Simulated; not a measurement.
Consider the formal exchange of groups at the Se–C bond: `CC(O)[SeH]` + BH₃ → `B[SeH]` + `CCO`.

Program: an electronic-structure code. Geometries: PBE0-D4/def2-TZVP. ΔE: electronic, gas phase. CCSD(T)/CBS adds triple-zeta CCSD(T) − MP2 to the extrapolated MP2 energy (def2 sets, frozen cores). This one scheme is used for every species. Functionals use def2-TZVPP. B3LYP here is the variant with VWN-RPA as its local correlation; programs differ in this. For Se outer-core shells are correlated without core-valence functions, which leaves a few kJ/mol of doubt a bond. Scalar relativity is left out up to krypton. Each species was taken in one conformer, which may not be the lowest.

```json
{"level": "B3LYP", "ΔE (kcal/mol)": "-35.7"}
{"level": "HF/def2-QZVPP", "ΔE (kcal/mol)": "-33.5"}
```

**Question.** What does CCSD(T)/CBS give? (Best estimate.)

**Answer.** The program gave: -34.0 kcal/mol. The listed levels differ from it by -1.7, 0.5 kcal/mol.

Largest T1 diagnostic among the species: 0.013.

The D4 term adds +1.7 kcal/mol with B3LYP and +0.9 kcal/mol with PBE0; it sums over pairs of atoms, weighted by their polarisabilities, and B3LYP, whose exchange is more repulsive, gets the larger term.

CCSD(T)/CBS has its own doubt, a few kJ/mol and more with outer-core shells, so smaller differences from it don't rank the levels.

Wall-clock times of runs on species here (4 to 10 atoms): PBE0-D4/def2-TZVPP single point (4 runs), 0.45 to 2.2 s each on 2 to 4 threads; CCSD(T)/def2-QZVPP single point (2 runs), 4.6 s to 3.2 min each on 2 threads. The processor was Arm Neoverse V2 (where recorded). Some hosts were shared with other jobs. The program was a development build.
